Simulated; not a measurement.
Reaction (ligand exchange at the Si–O bond): `[NH2][Al]([NH2])[O][SiH3]` + `O[CH2][AlH][Cl]` → `[SiH3]O[CH2][AlH][Cl]` + `[NH2][Al]([NH2])[OH]`

Gas-phase electronic energies from the program, PBE0-D4/def2-TZVP geometries. CBS: MP2 limit from def2 TZ/QZ plus the TZ coupled-cluster correction, frozen cores. This one scheme is used for every species. Functionals use def2-TZVPP. B3LYP here is the variant with VWN-RPA as its local correlation; programs differ in this. Each species was taken in one conformer, which may not be the lowest.

```tsv
level	ΔE (kJ/mol)
B3LYP-D4	21.3
B2PLYP	22.3
r2SCAN	15.2
MP2/def2-TZVPP	15.2
SCS-MP2/def2-TZVPP	18.9
MP2/def2-QZVPP	15.0
SCS-MP2/def2-QZVPP	18.8
CCSD/CBS(def2)	19.9
```

(1) What does CCSD(T)/CBS give? (Best estimate.)

Largest T1 diagnostic among the species: 0.011.

## Answers

(1) The program gave: +16.1 kJ/mol. The listed levels differ from it by 5.2, 6.2, -0.9, -0.9, 2.8, -1.1, 2.7, 3.8 kJ/mol.

From PBE to PBE0 (25 % exact exchange), in def2-TZVPP and without D4, ΔE moves by +3.1 kJ/mol. In def2-TZVPP, CCSD(T) changes the Hartree–Fock value by −22.3 kJ/mol (the triples alone add −3.8 kJ/mol) and MP2 changes it by −23.9 kJ/mol.

CCSD(T)/CBS has its own doubt, a few kJ/mol and more with outer-core shells, so smaller differences from it don't rank the levels.

Wall-clock times of runs on species here (8 to 12 atoms): PBE0-D4/def2-TZVPP single point (4 runs), 2.6 to 3.6 s each; PBE0-D4/def2-TZVP vibrational analysis (3 runs), 94 s to 2.8 min each. They ran on 2 to 4 threads of Arm Neoverse V2 or Intel Xeon at 2.6 GHz (where recorded). Some hosts were shared, and the program was a development build.
